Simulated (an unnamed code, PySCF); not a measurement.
Molecule: CH4NO, net charge 1, singlet state. 
Structure (B3LYP-D3(BJ)/def2-TZVP (unnamed code) minimum search):
```xyz
7

N     -1.0990     0.2421     0.0493
C      0.1829     0.3869    -0.0655
O      1.0650    -0.5432    -0.0064
H     -1.5501    -0.6536     0.2031
H     -1.7032     1.0534    -0.0146
H      0.5909     1.3796    -0.2292
H      0.7372    -1.4496     0.1397
```
Charge +1, spin multiplicity 1.

Quantity: vertical electron affinity (to the doublet state of charge +0; a negative value means that the extra electron is unbound and the number depends on the basis; each state is the SCF solution reached for its spin), in eV. Conventions: valence correlation only, UHF/UKS for unpaired electrons, spin-orbit terms neglected. No relativistic terms. The electron is added to a cation (O-protonated formamide), so the product is a neutral radical. CBS(X,Y): correlation extrapolated as X^-3; Hartree-Fock from the larger set.

| level | program | vertical electron affinity (eV) |
|---|---|---|
| HF/aug-cc-pVDZ | unnamed code | 4.07 |
| HF/aug-cc-pVQZ | unnamed code | 4.09 |
| SVWN5/def2-TZVPD | unnamed code | 4.70 |
| PBE/def2-TZVPD | unnamed code | 4.60 |
| r2SCAN/def2-TZVPD | unnamed code | 4.65 |
| B3LYP/def2-TZVPD | unnamed code | 4.73 |
| PBE0/def2-TZVPD | unnamed code | 4.69 |
| BHLYP/def2-TZVPD | unnamed code | 4.68 |
| M06-2X/def2-TZVPD | PySCF | 4.65 |
| CAM-B3LYP/def2-TZVPD | unnamed code | 4.79 |
| wB97M-V/def2-TZVPD | unnamed code | 4.56 |
| wB97X-V/def2-TZVPD | unnamed code | 4.60 |
| wB97X/def2-TZVPD | unnamed code | 4.63 |
| MP2/aug-cc-pVDZ | unnamed code | 4.31 |
| RI-MP2/aug-cc-pVTZ | unnamed code | 4.48 |
| RI-MP2/aug-cc-pVQZ | unnamed code | 4.53 |
| RI-MP2/CBS(aug-cc-pVTZ,aug-cc-pVQZ) | unnamed code | 4.56 |
| SCS-MP2/aug-cc-pVDZ | unnamed code | 4.24 |
| CCSD/aug-cc-pVDZ | unnamed code | 4.41 |
| CCSD(T)/aug-cc-pVDZ | unnamed code | 4.37 |
